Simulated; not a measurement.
Reactions of C₄H₈Si (`CC#C[SiH2]C`).

Computed with an electronic-structure code on PBE0-D4/def2-TZVP structures; ΔE is electronic, products minus reactants. CCSD(T)/CBS is the MP2 limit (def2-TZVPP, def2-QZVPP) plus CCSD(T) − MP2 in def2-TZVPP, frozen cores. This one scheme is used for every species. def2 core potentials past Kr. For Se, Sn, Te outer-core shells are correlated without core-valence functions, which leaves a few kJ/mol of doubt a bond. Scalar relativity is left out up to krypton. Each species was taken in one conformer, which may not be the lowest.

**Question.** Order these by ΔE at CCSD(T)/CBS, lowest first. (Best estimate.)
A. `CC#C[SiH2]C` + `OB(O)[TeH]` → `C[SiH2][Te]B(O)O` + `C#CC`
B. `CC#C[SiH2]C` + `N#CC[SeH]` → `C[Se]CC#N` + `CC#C[SiH3]`
C. `CC#C[SiH2]C` → `CC#CC` + `[SiH2]`
D. `CC#C[SiH2]C` + H₂ → `C#CC` + `C[SiH3]`
E. `CC#C[SiH2]C` + `CBS` → `CBS[SiH2]C` + `C#CC`
F. `CC#C[SiH2]C` + `NB(O)F` → `C[SiH2]OB(N)F` + `C#CC`
G. `CC#C[SiH2]C` + `[OH][Sn][F]` → `C[O][Sn][F]` + `CC#C[SiH3]`

**Answer.** F (-63.2 kJ/mol), A (-30.8 kJ/mol), E (-15.3 kJ/mol), D (+23.8 kJ/mol), B (+32.2 kJ/mol), G (+92.3 kJ/mol), C (+302.2 kJ/mol).

Largest T1 diagnostic: 0.018, for `[OH][Sn][F]`.

Wall times of runs on species here: PBE0-D4/def2-TZVP vibrational analysis (13 runs), 0.15 s to 4.5 min each. They ran on 2 to 4 threads of various AMD EPYC and Arm Neoverse processors (where recorded). Some shared hosts; development build.
